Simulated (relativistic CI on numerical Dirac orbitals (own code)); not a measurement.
**Calculated levels, Es**

Method of calculation: Dirac-Coulomb-Breit CI, KLI orbitals optimised for each configuration, model QED (radiative potential, 1s self-energy scaled to tabulated hydrogen-like ionisation energies), valence Slater integrals scaled by 0.85, P86 correlation energy added to each configuration (own radial code, finite nucleus).

Configurations in the expansion (outside the closed core [Rn]): 5f11 7s2, 5f11 7s 7p, 5f10 7s2 6d, 5f11 7s 8s, 5f12 7s, 5f10 7s2 7p, 5f12 7p, 5f13. Double excitations out of closed p, d and f shells are left out; levels of such configurations are missing from the list, as are those of other unlisted configurations, and high levels can miss mixing partners.

The lowest level is 5f11 7s2 4I°_15/2, with 90 % of that term; Hund's rules for 5f11 7s2 give 4I° with J = 15/2, in agreement.

| No. | Configuration | Term | J | E (cm⁻¹) | % | Next component (%) | Landé g | jj configuration (%) |
| --- | --- | --- | --- | --- | --- | --- | --- | --- |
| 1 | 5f11 7s2 | 4I° | 15/2 | 0.0 | 90 | 9 2K° | 1.186 | 5f7/2^5 (87) |
| 2 | 5f11 7s2 | 2G° | 9/2 | 8398.0 | 40 | 36 4F° | 1.139 | 5f7/2^5 (96) |
| 3 | 5f10 7s2 6d | 6H | 15/2 | 9320.7 | 45 | 23 4I | 1.253 | 5f7/2^4 6d3/2 (76) |
| 4 | 5f10 7s2 6d | 6I | 17/2 | 9752.0 | 55 | 21 4K | 1.235 | 5f7/2^4 6d3/2 (62) |
| 5 | 5f11 7s2 | 2H° | 11/2 | 9984.3 | 53 | 24 4I° | 1.093 | 5f7/2^5 (76) |
| 6 | 5f10 7s2 6d | 6G | 13/2 | 10142.8 | 52 | 21 4H | 1.303 | 5f7/2^4 6d3/2 (81) |
| 7 | 5f11 7s2 | 4I° | 13/2 | 10829.5 | 97 | 3 2K° | 1.102 | 5f5/2^5 5f7/2^6 (95) |
| 8 | 5f10 7s2 6d | 6K | 19/2 | 11030.5 | 49 | 26 4L | 1.201 | 5f7/2^4 6d3/2 (59) |
| 9 | 5f11 7s 7p | 6H | 15/2 | 12633.4 | 54 | 16 4I | 1.261 | 5f7/2^5 7s 7p1/2 (84) |
| 10 | 5f10 7s2 6d | 6L | 21/2 | 12781.8 | 75 | 22 4M | 1.211 | 5f7/2^4 6d5/2 (82) |
| 11 | 5f11 7s2 | 2P° | 3/2 | 13257.4 | 34 | 28 2D° | 1.283 | 5f7/2^5 (93) |
| 12 | 5f10 7s2 6d | 4L | 19/2 | 13350.9 | 50 | 25 6K | 1.162 | 5f7/2^4 6d5/2 (58) |
| 13 | 5f10 7s2 6d | 4K | 17/2 | 13596.7 | 43 | 16 6I | 1.176 | 5f7/2^4 6d5/2 (54) |
| 14 | 5f10 7s2 7p | 6H° | 15/2 | 13652.1 | 46 | 31 4I° | 1.249 | 5f7/2^4 7p1/2 (81) |
| 15 | 5f10 7s2 7p | 4K° | 17/2 | 13903.6 | 44 | 25 6I° | 1.188 | 5f7/2^4 7p1/2 (81) |
| 16 | 5f11 7s 7p | 6I | 17/2 | 14252.4 | 36 | 24 4K | 1.219 | 5f7/2^5 7s 7p1/2 (57) |
| 17 | 5f11 7s 7p | 2K | 15/2 | 14426.0 | 28 | 23 4K | 1.140 | 5f7/2^5 7s 7p1/2 (66) |
| 18 | 5f11 7s 7p | 4H | 13/2 | 14652.3 | 25 | 14 6H | 1.190 | 5f7/2^5 7s 7p1/2 (51) |
| 19 | 5f10 7s2 6d | 4H | 13/2 | 15447.8 | 18 | 14 6G | 1.192 | 5f7/2^4 6d5/2 (47) |
| 20 | 5f10 7s2 6d | 6H | 15/2 | 15721.0 | 26 | 22 4I | 1.193 | 5f7/2^4 6d5/2 (52) |
| 21 | 5f10 7s2 6d | 4G | 11/2 | 16365.8 | 27 | 27 6G | 1.218 | 5f7/2^4 6d5/2 (67) |
| 22 | 5f11 7s 7p | 6K | 19/2 | 17053.7 | 91 | 9 4L | 1.253 | 5f7/2^5 7s 7p3/2 (87) |
| 23 | 5f11 7s2 | 4I° | 9/2 | 17650.2 | 36 | 31 4F° | 0.982 | 5f5/2^5 5f7/2^6 (89) |
| 24 | 5f11 7s 7p | 6I | 17/2 | 17669.6 | 48 | 38 4K | 1.230 | 5f7/2^5 7s 7p3/2 (86) |
| 25 | 5f11 7s 7p | 4I | 15/2 | 18148.4 | 44 | 18 6I | 1.193 | 5f7/2^5 7s 7p3/2 (85) |
| 26 | 5f11 7s 7p | 2I | 13/2 | 18479.2 | 33 | 25 4H | 1.142 | 5f7/2^5 7s 7p3/2 (84) |
| 27 | 5f11 7s 7p | 2H | 11/2 | 18575.6 | 44 | 33 4H | 1.093 | 5f7/2^5 7s 7p3/2 (85) |
| 28 | 5f11 7s2 | 2D° | 5/2 | 19639.8 | 45 | 44 4F° | 1.112 | 5f7/2^5 (60) |
| 29 | 5f11 7s2 | 4I° | 11/2 | 19772.6 | 49 | 47 4G° | 1.116 | 5f5/2^5 5f7/2^6 (56) |
| 30 | 5f10 7s2 7p | 6I° | 17/2 | 20305.7 | 49 | 40 4K° | 1.221 | 5f7/2^4 7p3/2 (81) |
| 31 | 5f10 7s2 6d | 4G | 9/2 | 20311.1 | 21 | 21 4F | 1.217 | 5f7/2^4 6d3/2 (76) |
| 32 | 5f10 7s2 7p | 6K° | 19/2 | 20331.5 | 76 | 22 4L° | 1.234 | 5f7/2^4 7p3/2 (81) |
| 33 | 5f10 7s2 6d | 4D | 7/2 | 20395.6 | 26 | 21 6P | 1.343 | 5f7/2^4 6d3/2 (82) |
| 34 | 5f10 7s2 6d | 4G | 11/2 | 20627.8 | 24 | 16 4H | 1.187 | 5f7/2^4 6d3/2 (58) |
| 35 | 5f11 7s2 | 4F° | 7/2 | 20649.7 | 82 | 14 2G° | 1.188 | 5f5/2^5 5f7/2^6 (88) |
| 36 | 5f10 7s2 7p | 4I° | 15/2 | 20652.0 | 50 | 27 6H° | 1.209 | 5f7/2^4 7p3/2 (80) |
| 37 | 5f10 7s2 6d | 6I | 13/2 | 20880.1 | 40 | 25 4H | 1.150 | 5f5/2^5 5f7/2^5 6d3/2 (67) |
| 38 | 5f10 7s2 7p | 4H° | 13/2 | 20890.8 | 55 | 14 6H° | 1.190 | 5f7/2^4 7p3/2 (81) |
| 39 | 5f10 7s2 6d | 6K | 15/2 | 21217.1 | 32 | 25 4I | 1.154 | 5f5/2^5 5f7/2^5 6d3/2 (66) |
| 40 | 5f11 7s 7p | 4F | 9/2 | 21418.5 | 21 | 19 4G | 1.198 | 5f7/2^5 7s 7p1/2 (95) |
| 41 | 5f10 7s2 6d | 4H | 13/2 | 21773.7 | 28 | 19 2I | 1.154 | 5f7/2^4 6d3/2 (68) |
| 42 | 5f10 7s2 6d | 2H | 11/2 | 21909.6 | 18 | 14 6I | 1.140 | 5f5/2^5 5f7/2^5 6d3/2 (40) |
| 43 | 5f10 7s2 6d | 6L | 17/2 | 21922.6 | 34 | 20 6K | 1.133 | 5f5/2^5 5f7/2^5 6d3/2 (73) |
| 44 | 5f11 7s2 | 4S° | 3/2 | 22123.2 | 45 | 30 4F° | 1.228 | 5f5/2^5 5f7/2^6 (94) |
| 45 | 5f11 7s 7p | 4G | 11/2 | 22474.3 | 15 | 11 5f10 7s2 6d 4G | 1.203 | 5f7/2^5 7s 7p1/2 (42) |

Energies count from the lowest computed level; ° marks odd parity. Filled j subshells are mostly left out of the jj labels.

The mean weight of the leading LS term, summed over parents, in these 45 levels is 44 %, and that of the leading jj configuration (from the same eigenvectors) 74 %, so jj coupling describes them better and the LS labels are nominal.

For a near-neutral ion this model can misplace configurations by up to about 10,000 cm⁻¹ (more where the count of f electrons changes) and terms by 10 to 25 % of their spread. Rates follow the energies as ν³ (E1, M1) or ν⁵ (E2), so they and the lifetimes can be off by large factors. The fine structure of a lone outer electron comes out too small, for d and f at times inverted, and misplaced configurations move strength between like terms. 2 of the 17 excited levels that our extract of the measured tables holds in this range could be paired (the sources list more); they are missed by 5608 cm⁻¹ on average and 5729 at most, and levels without a partner can miss by more. Some levels of the ground configuration have no partner and can miss by 10 % or more.

LS names give the leading component of a level, which can be under half, so a name can repeat, a term be missing and a line seem to break the LS rules.

Run time: the run behind this took 4.1 s of wall time on one thread of Arm Neoverse N1. The host was shared, so the time is rough.
